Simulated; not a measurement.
Geometry optimisation, RKS PBE0-D4/def2-SVP.

The input (input.yaml):

```yaml
crystal:
  periodic: [false, false, false]
  atoms:
    - { symbol: "N", position_ang: [-1.0455, 0.8827, -0.3734] }
    - { symbol: C, position_ang: [-0.3875, -0.1383, -0.2979] }
    - { symbol: "N", position_ang: [0.832, -0.1912, 0.2056] }
    - { symbol: Br, position_ang: [-1.0669, -1.7546, -0.9158] }
    - { symbol: H, position_ang: [-0.5519, 1.7173, -0.0631] }
    - { symbol: H, position_ang: [1.0964, 0.5363, 0.8963] }
    - { symbol: H, position_ang: [1.1846, -1.1202, 0.5026] }
basis:
  gaussian: { orbitals: def2-SVP }
hamiltonian:
  xc: pbe0
  dispersion: d4
relax:
  f_tol: 0.015
  max_steps: 40
output:
  orbitals: {}
```

Command:

```bash
$ dft run input.yaml --threads 1 --pin off --max-ram 2048MiB --backend cpu --events-out ev --progress --plain --runs-dir out
```

Q: Where does it end, and by what steps?

A: The run converged. After 7 steps the energy has fallen by 0.321 eV; H6 moved furthest, 0.14 Å.

```csv
step,energy less start (eV),largest force component (eV/Å),accepted
0,0.0000,3.721,yes
1,-0.2760,1.057,yes
2,-0.3094,0.495,yes
3,-0.3170,0.292,yes
4,-0.3193,0.162,yes
5,-0.3211,0.029,yes
6,-0.3214,0.031,yes
7,-0.3214,0.009,yes
```

```xyz
7
Properties=species:S:1:pos:R:3
N -1.096 0.931 -0.442
C -0.386 -0.091 -0.268
N 0.840 -0.249 0.304
Br -1.038 -1.773 -0.937
H -0.661 1.771 -0.054
H 1.225 0.521 0.837
H 1.178 -1.177 0.513
```

Whether the end is a true minimum wasn't checked by a vibrational analysis.

The run took 36 s on 1 thread of Intel(R) Xeon(R) Processor @ 2.70GHz, with other jobs on the host, peak memory 0.2 GiB.
